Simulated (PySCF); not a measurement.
Here is a job for PySCF.
```python
from pyscf import gto, scf, dft, solvent

mol = gto.M(
    atom='''
B     0.283323   -0.129665    0.431267
F     0.967078   -0.174181    1.573700
O     0.153130   -1.270691   -0.222847
C    -0.522392   -1.473744   -1.443816
H    -0.935637   -0.541359   -1.835605
H     0.187896   -1.890541   -2.159352
H    -1.328282   -2.189088   -1.272672
S    -0.388022    1.480272   -0.096686
H     0.073369    2.160577    0.940645
''',
    basis='6-31g',
    charge=0,
    spin=0,
    verbose=4,
)

mf = dft.RKS(mol)
mf.xc = 'pbe'
mf = mf.PCM()
mf.with_solvent.method = 'SS(V)PE'
mf.with_solvent.eps = 19.264
mf.kernel()
```

Q: Predict the HOMO energy from PBE/6-31G, SS(V)PE(2-propanol) run with PySCF.

A: -6.53 eV

Q: Give the HOMO-LUMO gap at the level PBE/6-31G, SS(V)PE(2-propanol).

A: 6.65 eV

Q: What dipole moment does PBE/6-31G, SS(V)PE(2-propanol) give?

A: 1.73 D
